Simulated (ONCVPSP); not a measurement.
# Building the ONCV potential for lawrencium (PBE, non-relativistic).

Input for ONCVPSP 4.0.1:

```
# ATOM AND REFERENCE CONFIGURATION
# atsym  z   nc   nv     iexc    psfile
  Lr 103.00   13    5        4      upf
#
#   n    l    f
    1    0    2.00
    2    0    2.00
    2    1    6.00
    3    0    2.00
    3    1    6.00
    3    2   10.00
    4    0    2.00
    4    1    6.00
    4    2   10.00
    4    3   14.00
    5    0    2.00
    5    1    6.00
    5    2   10.00
    5    3   14.00
    6    0    2.00
    6    1    6.00
    7    0    2.00
    7    1    1.00
#
# PSEUDOPOTENTIAL AND OPTIMIZATION
# lmax
    3
#
#   l,   rc,      ep,       ncon, nbas, qcut
    0    2.20    0.00    4    7    4.40
    1    2.10    0.00    4    7    7.20
    2    1.85    0.07    5    8    5.20
    3    1.40    0.00    4    8   12.00
#
# LOCAL POTENTIAL
# lloc, lpopt,  rc(5),   dvloc0
    3    5    1.40    0.00
#
# VANDERBILT-KLEINMAN-BYLANDER PROJECTORs
# l, nproj, debl
    0    3    2.50
    1    2    3.50
    2    2    1.50
    3    0    3.80
#
# MODEL CORE CHARGE
# icmod, fcfact, rcfact
    1    0.60    0.00
#
# LOG DERIVATIVE ANALYSIS
# epsh1, epsh2, depsh
   -3.00    5.00    0.02
#
# OUTPUT GRID
# rlmax, drl
    6.00    0.01
#
# TEST CONFIGURATIONS
# ncnf
    4
# nvcnf
#   n    l    f
    5
    5    3   14.00
    6    0    2.00
    6    1    6.00
    7    0    2.00
    7    1    0.00
#
    5
    5    3   14.00
    6    0    2.00
    6    1    6.00
    7    0    1.00
    7    1    0.00
#
    5
    5    3   14.00
    6    0    2.00
    6    1    6.00
    7    0    0.00
    7    1    0.00
#
    5
    5    3   14.00
    6    0    2.00
    6    1    6.00
    7    0    1.00
    7    1    2.00
#
```

Command:

```bash
oncvpspnr.x < Lr.dat > Lr.out
```

Output (shortened: citation, most of the input echo, consistency checks and plot data are left out):

```
ONCVPSP  (Optimized Norm-Conservinng Vanderbilt PSeudopotential)
scalar-relativistic version 4.0.1

#   n    l    f        energy (Ha)
    1    0    2.00    -4.6676027E+03
    2    0    2.00    -8.2814745E+02
    2    1    6.00    -8.0431963E+02
    3    0    2.00    -2.1636509E+02
    3    1    6.00    -2.0440735E+02
    3    2   10.00    -1.8205972E+02
    4    0    2.00    -5.7693656E+01
    4    1    6.00    -5.1947410E+01
    4    2   10.00    -4.1172399E+01
    4    3   14.00    -2.6062345E+01
    5    0    2.00    -1.2743108E+01
    5    1    6.00    -1.0357162E+01
    5    2   10.00    -6.0935910E+00
    5    3   14.00    -9.6303530E-01
    6    0    2.00    -1.7690643E+00
    6    1    6.00    -1.1087851E+00
    7    0    2.00    -1.8471263E-01
    7    1    1.00    -8.4606201E-02

Reference configufation results
  iterations    28
  all-electron total energy (Ha)   -3.35629119D+04

Begin loop to  construct optimized pseudo wave functions
and semi-local pseudopoentials for all angular momenta

   Wellstate for l =  0  n =  9
     eigenvalue =   2.3153
     asymptotic potential =   2.8153
     half-point radius =  4.4012

Calculating optimized projector #   1

 for l=   0

    Fraction of norm inside rc  0.938865
    Optimizing pswf for qcut=   4.40 a_B^-1,  ecut=   9.66 Ha
    Residual kinetic energy error=  3.71D-04 Ha

    Energy error per electron        Cutoff
         Ha          eV             Ha
         0.01000     0.27211        6.24
         0.00100     0.02721        8.72
         0.00010     0.00272       21.29
         0.00001     0.00027       27.63

Calculating optimized projector #   2

 for l=   0

    Fraction of norm inside rc  0.059771
    Optimizing pswf for qcut=   4.40 a_B^-1,  ecut=   9.66 Ha
    Residual kinetic energy error=  2.62D-04 Ha

    Energy error per electron        Cutoff
         Ha          eV             Ha
         0.01000     0.27211        4.57
         0.00100     0.02721        8.23
         0.00010     0.00272       12.94
         0.00001     0.00027       29.61

Calculating optimized projector #   3

 for l=   0

    Fraction of norm inside rc  0.124863
    Optimizing pswf for qcut=   4.40 a_B^-1,  ecut=   9.66 Ha
    Residual kinetic energy error=  4.27D-03 Ha

    Energy error per electron        Cutoff
         Ha          eV             Ha
         0.01000     0.27211        8.53
         0.00100     0.02721       13.01
         0.00010     0.00272       31.01
         0.00001     0.00027       39.80

Calculating optimized projector #   1

 for l=   1

    Fraction of norm inside rc  0.832838
    Optimizing pswf for qcut=   7.20 a_B^-1,  ecut=  25.89 Ha
    Residual kinetic energy error=  1.50D-07 Ha

    Energy error per electron        Cutoff
         Ha          eV             Ha
         0.01000     0.27211       11.19
         0.00100     0.02721       15.73
         0.00010     0.00272       18.95
         0.00001     0.00027       21.53

Calculating optimized projector #   2

 for l=   1

    Fraction of norm inside rc  0.033107
    Optimizing pswf for qcut=   7.20 a_B^-1,  ecut=  25.89 Ha
    Residual kinetic energy error=  4.93D-08 Ha

    Energy error per electron        Cutoff
         Ha          eV             Ha
         0.01000     0.27211        3.64
         0.00100     0.02721       12.23
         0.00010     0.00272       16.92
         0.00001     0.00027       20.48

WARNING wellstate: moderately localized bound state found for n= 6 l=  2
WARNING scattering state with energy  0.05000000
WARNING will be used for the first projector

   Wellstate for l =  2  n =  7
     eigenvalue =   0.0500
     asymptotic potential =   0.5500
     half-point radius = 17.9829

   Wellstate for l =  2  n =  7
     eigenvalue =   1.5500
     asymptotic potential =   2.0500
     half-point radius =  2.9947

Calculating optimized projector #   1

 for l=   2

    Fraction of norm inside rc  0.038623
    Optimizing pswf for qcut=   5.21 a_B^-1,  ecut=  13.55 Ha
    Residual kinetic energy error=  7.81D-05 Ha

    Energy error per electron        Cutoff
         Ha          eV             Ha
         0.01000     0.27211        3.85
         0.00100     0.02721        6.03
         0.00010     0.00272       12.62
         0.00001     0.00027       43.36

Calculating optimized projector #   2

 for l=   2

    Fraction of norm inside rc  0.220350
    Optimizing pswf for qcut=   5.21 a_B^-1,  ecut=  13.55 Ha
    Residual kinetic energy error=  1.61D-03 Ha

    Energy error per electron        Cutoff
         Ha          eV             Ha
         0.01000     0.27211        7.07
         0.00100     0.02721       27.20
         0.00010     0.00272       78.62
         0.00001     0.00027       89.17

Calculating optimized projector #   1

 for l=   3

    Fraction of norm inside rc  0.889176
    Optimizing pswf for qcut=  12.00 a_B^-1,  ecut=  72.01 Ha
    Residual kinetic energy error=  1.48D-05 Ha

    Energy error per electron        Cutoff
         Ha          eV             Ha
         0.01000     0.27211       53.60
         0.00100     0.02721       61.29
         0.00010     0.00272       67.29
         0.00001     0.00027       80.68

Construct Vanderbilt / Kleinmman-Bylander projectors

B matrix Hermiticity error, ll=   0
   1   2    1.2549E-08
   1   3    3.4495E-08
   2   3   -2.8363E-09

  Orthonormal projector coefficients  2.5090E+01  4.8604E+00  8.9857E-01

B matrix Hermiticity error, ll=   1
   1   2    4.2287E-09

  Orthonormal projector coefficients  1.5732E+01  7.9090E-01

B matrix Hermiticity error, ll=   2
   1   2    4.3184E-10

  Orthonormal projector coefficients  1.1806E+01  2.7867E+00

Model core correction analysis
  based on d2Exc/dn_idn_j

d2excae - all-electron derivatives

   -1.728544D-02   -9.789416D-03   -7.650029D-03   -6.823683D-04
   -4.196608D-04
   -9.791362D-03   -2.162259D-02   -1.998726D-02   -9.076335D-04
   -7.387657D-04
   -7.665237D-03   -2.006221D-02   -1.977901D-02   -7.261997D-04
   -5.844004D-04
   -7.122355D-04   -1.089352D-03   -9.890589D-04   -1.085282D-04
   -3.716143D-05
   -4.259751D-04   -7.777439D-04   -6.440531D-04   -4.510596D-05
   -3.404808D-05

d2excps - pseudofunction derivatives with no core correction

   -3.044530D-02   -1.554776D-02   -1.023445D-02   -1.194147D-03
   -6.162936D-04
   -1.554996D-02   -1.903356D-02   -1.871952D-02   -7.939458D-04
   -6.848039D-04
   -1.024989D-02   -1.879535D-02   -2.013718D-02   -6.434477D-04
   -6.077533D-04
   -1.224418D-03   -9.780271D-04   -9.097373D-04   -1.000207D-04
   -3.201626D-05
   -6.226949D-04   -7.242874D-04   -6.681862D-04   -4.006447D-05
   -3.589578D-05

rms 2nd derivative error    3.246857E-03

Polynomial model core charge

d2excps - pseudofunction derivatives with core correction

   -1.882357D-02   -1.153109D-02   -8.784167D-03   -7.907420D-04
   -4.981573D-04
   -1.153311D-02   -1.730328D-02   -1.772584D-02   -6.434834D-04
   -6.128105D-04
   -8.799392D-03   -1.780070D-02   -1.940855D-02   -5.701789D-04
   -5.588548D-04
   -8.206100D-04   -8.251937D-04   -8.330354D-04   -8.515699D-05
   -2.612320D-05
   -5.044725D-04   -6.517817D-04   -6.185060D-04   -3.406772D-05
   -3.220750D-05

rms 2nd derivative error    1.269419E-03

Pseudoatom total energy -226.816608

Diagnostic tests using Vanderbilt-Kleinman-Bylander pseudopotentials
  1 or more projectors used as specified by nproj input data

   l    rcore       rmatch      e in        delta e   norm test  slope test

   0   2.2107253   2.2778477  -1.7690643   0.0000003   1.0000004   1.0000005
   0   2.2107253   2.2778477  -0.1847126  -0.0000000   1.0000000   1.0000000
   0   2.2107253   2.2778477   2.3152874   0.0000000   1.0000000   1.0000000

   1   2.1074192   2.1714051  -1.1087851   0.0000001   1.0000001   1.0000002
   1   2.1074192   2.1714051  -0.0846062   0.0000000   0.9999999   1.0000000

   2   1.8586317   1.9150638   0.0500000   0.0000000   1.0000000   1.0000000
   2   1.8586317   1.9150638   1.5500000   0.0000000   1.0000000   1.0000000

   3   1.4030988   1.4456999  -0.9630353  -0.0000000   1.0000000   1.0000000

 Testing for bound ghosts
   n   l    E NL Schr. Eq   E Basis Diag.   E Cutoff

       0                       -6.867163     54.11  WARNING - GHOST(-)
   1   0       -1.769064       -1.768426     54.11
   2   0       -0.184713       -0.158586     54.11

       1                       -3.672741     50.29  WARNING - GHOST(-)
   2   1       -1.108785       -1.108390     50.29
   3   1       -0.084606       -0.003377     50.29

       2                       -0.193037     99.56  WARNING - GHOST(-)

 Testing for highly-localized positive-energy ghosts
       l    <radius>/rc     E Basis Diag.   E Cutoff

       0        0.847478       11.443494     54.11  WARNING - GHOST(+)

       2        0.386855        3.450380     99.56  WARNING - GHOST(+)

Test configuration 0

   n   l     f        eae           eps        diff
   1   0  2.0000-4667.60270260
   2   0  2.0000 -828.14744951
   2   1  6.0000 -804.31962540
   3   0  2.0000 -216.36508782
   3   1  6.0000 -204.40735499
   3   2 10.0000 -182.05971865
   4   0  2.0000  -57.69365619
   4   1  6.0000  -51.94741010
   4   2 10.0000  -41.17239873
   4   3 14.0000  -26.06234517
   5   0  2.0000  -12.74310781
   5   1  6.0000  -10.35716194
   5   2 10.0000   -6.09359103
   5   3 14.0000   -0.96303530   -0.96303532   -1.84D-08
   6   0  2.0000   -1.76906433   -1.76906407    2.55D-07
   6   1  6.0000   -1.10878507   -1.10878493    1.34D-07
   7   0  2.0000   -0.18471263   -0.18471263   -3.17D-09
   7   1  1.0000   -0.08460620   -0.08460620    0.00D+00

    Total energies and differences
      AE_ref= -3.35629119D+04  AE_tst= -3.35629119D+04  dif=  0.00D+00
      PS_ref= -2.26816608D+02  PS_tst= -2.26816608D+02  dif= -1.42D-13
      PSP excitation error=  1.42D-13

Test configuration 1

   n   l     f        eae           eps        diff
   1   0  2.0000-4667.80020102
   2   0  2.0000 -828.34465431
   2   1  6.0000 -804.51688942
   3   0  2.0000 -216.56208913
   3   1  6.0000 -204.60436773
   3   2 10.0000 -182.25674522
   4   0  2.0000  -57.89059878
   4   1  6.0000  -52.14435466
   4   2 10.0000  -41.36934401
   4   3 14.0000  -26.25928187
   5   0  2.0000  -12.93995062
   5   1  6.0000  -10.55400457
   5   2 10.0000   -6.29042234
   5   3 14.0000   -1.15967762   -1.15934469    3.33D-04
   6   0  2.0000   -1.96500541   -1.96501416   -8.74D-06
   6   1  6.0000   -1.30446298   -1.30452422   -6.12D-05
   7   0  2.0000   -0.35421570   -0.35421000    5.69D-06

    Total energies and differences
      AE_ref= -3.35629119D+04  AE_tst= -3.35627527D+04  dif=  1.59D-01
      PS_ref= -2.26816608D+02  PS_tst= -2.26657404D+02  dif=  1.59D-01
      PSP excitation error= -1.75D-06

Test configuration 2

   n   l     f        eae           eps        diff
   1   0  2.0000-4668.07366706
   2   0  2.0000 -828.61747151
   2   1  6.0000 -804.78979263
   3   0  2.0000 -216.83452009
   3   1  6.0000 -204.87681430
   3   2 10.0000 -182.52922196
   4   0  2.0000  -58.16296665
   4   1  6.0000  -52.41672589
   4   2 10.0000  -41.64171933
   4   3 14.0000  -26.53163462
   5   0  2.0000  -13.21200917
   5   1  6.0000  -10.82604953
   5   2 10.0000   -6.56240531
   5   3 14.0000   -1.43106176   -1.43163350   -5.72D-04
   6   0  2.0000   -2.23424499   -2.23464766   -4.03D-04
   6   1  6.0000   -1.57180165   -1.57183621   -3.46D-05
   7   0  1.0000   -0.56080229   -0.56083671   -3.44D-05

    Total energies and differences
      AE_ref= -3.35629119D+04  AE_tst= -3.35622964D+04  dif=  6.16D-01
      PS_ref= -2.26816608D+02  PS_tst= -2.26201044D+02  dif=  6.16D-01
      PSP excitation error= -1.17D-05

Test configuration 3

   n   l     f        eae           eps        diff
   1   0  2.0000-4668.37796417
   2   0  2.0000 -828.92078014
   2   1  6.0000 -805.09323204
   3   0  2.0000 -217.13724081
   3   1  6.0000 -205.17955809
   3   2 10.0000 -182.83201107
   4   0  2.0000  -58.46561069
   4   1  6.0000  -52.71937486
   4   2 10.0000  -41.94437392
   4   3 14.0000  -26.83425162
   5   0  2.0000  -13.51423373
   5   1  6.0000  -11.12825948
   5   2 10.0000   -6.86454006
   5   3 14.0000   -1.73230447   -1.73431509   -2.01D-03
   6   0  2.0000   -2.53198481   -2.53298864   -1.00D-03
   6   1  6.0000   -1.86632100   -1.86634803   -2.70D-05

    Total energies and differences
      AE_ref= -3.35629119D+04  AE_tst= -3.35616256D+04  dif=  1.29D+00
      PS_ref= -2.26816608D+02  PS_tst= -2.25530173D+02  dif=  1.29D+00
      PSP excitation error= -9.05D-05

Test configuration 4

   n   l     f        eae           eps        diff
   1   0  2.0000-4667.64073672
   2   0  2.0000 -828.18542857
   2   1  6.0000 -804.35758911
   3   0  2.0000 -216.40306697
   3   1  6.0000 -204.44533045
   3   2 10.0000 -182.09769623
   4   0  2.0000  -57.73166610
   4   1  6.0000  -51.98541977
   4   2 10.0000  -41.21040991
   4   3 14.0000  -26.10035229
   5   0  2.0000  -12.78104850
   5   1  6.0000  -10.39509477
   5   2 10.0000   -6.13149884
   5   3 14.0000   -1.00079369   -1.00171711   -9.23D-04
   6   0  2.0000   -1.80634333   -1.80658209   -2.39D-04
   6   1  6.0000   -1.14526596   -1.14518808    7.79D-05
   7   0  1.0000   -0.20267386   -0.20269997   -2.61D-05
   7   1  2.0000   -0.09931750   -0.09931441    3.10D-06

    Total energies and differences
      AE_ref= -3.35629119D+04  AE_tst= -3.35628102D+04  dif=  1.02D-01
      PS_ref= -2.26816608D+02  PS_tst= -2.26714838D+02  dif=  1.02D-01
      PSP excitation error= -1.48D-05
```

oncvpspnr.x prints “scalar-relativistic version” in its banner although the run is non-relativistic.

Note: ghosts flagged at negative energy: s at -186.9 eV, p at -99.9 eV (a further GHOST(-) flag falls on a real empty level of the atom); GHOST(+) flagged for d at 93.9 eV, s at 311.4 eV. A true bound ghost makes a file unfit for plane-wave use.

The run took about 4.2 s on one core of a shared server CPU.
